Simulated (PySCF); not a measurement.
What does the PBE0-D3(BJ)/def2-SVP structure of `C[Si]1(Cl)CC1` look like in three dimensions?

```
atom  x, y, z in Å
C1     1.7090   -0.7552   -0.3234
Si2    0.2263   -0.0659    0.5580
Cl3    0.4913   -0.0483    2.6108
C4    -0.8771    1.2176   -0.1657
C5    -1.4967   -0.2141   -0.0721
H6     2.5945   -0.1251   -0.1521
H7     1.9358   -1.7744    0.0221
H8     1.5043   -0.7861   -1.4045
H9    -1.3271    1.9775    0.4831
H10   -0.6846    1.5999   -1.1753
H11   -1.6958   -0.7223   -1.0232
H12   -2.3245   -0.3308    0.6364
```

Orientation and origin are arbitrary. Atoms count from 1 in this order. The 3-membered ring Si2–C4–C5 has internal angles of 50.2° to 64.9°. Si2 (chlorine-bound silicon) has angles from 50.2° to 123.7°.

Bonds between heavy atoms (Å): C1–Si2 1.858, Si2–Cl3 2.070, Si2–C4 1.841, C4–C5 1.563, Si2–C5 1.841.

The calculation used PBE0-D3(BJ)/def2-SVP geometry optimisation, gas phase (PySCF 2.14.0).

Point group: near Cs, missed by 0.10 Å at most; the miss may be what the optimiser left on a soft mode. No frequency check.

The run took 44 s of wall time on one thread of an Arm Neoverse V2, on a shared host, and the process peaked at 0.50 GiB of memory. This is the geometry optimisation.
